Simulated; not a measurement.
A made-up structure of C2H4SSi, singlet:

```xyz
8
angstrom
C 0.0436 1.4347 -0.4218
S 0.8280 0.3562 0.8166
C 0.0851 -1.0584 0.7421
Si -0.7792 -2.5231 0.9412
H 1.7428 1.0071 1.5841
H -1.0122 1.5457 -0.1806
H 0.5462 2.4022 -0.3777
H 0.1244 -3.1500 -0.1105
```

It is relaxed with PBE-D4/def2-SVP and then PBE0-D4/def2-TZVP. Atoms count as bonded within 1.22 times the sum of their covalent radii (H–H: 0.88 Å). The end point is not checked to be a true minimum.

Task: Does its bonding change? (A judgement: the text doesn't fix the answer.)

Result: The calculation gives: Yes. Formed: C1–C3; broken: none.

Where it ends: The first stage lowers the energy by 3.69 eV in 47 steps. It ends as C₂H₄SSi ([SiH][C]1[CH2][SH]1):
```tsv
atom	x (Å)	y (Å)	z (Å)
C1	-0.0652	0.8192	0.0141
S2	1.0701	0.7956	1.4627
C3	0.0908	-0.4809	0.6010
Si4	-0.1132	-2.1887	0.9907
H5	2.2300	0.8557	0.7567
H6	0.4489	1.0825	-0.9148
H7	-0.9384	1.4383	0.2216
H8	-1.1443	-2.3074	-0.1386
```

Labels in which every atom is bracketed show which atoms are joined, not bond orders.

For scale, one of the runs: PBE0-D4/def2-TZVP relaxation, 160 basis functions, launched by `dft run in.yaml --threads 2 --pin off --events-out ev --progress --plain --max-ram 4352MiB`. Hardware: 2 CPU threads of an Arm Neoverse V1, shared host. Wall time about 55 s.
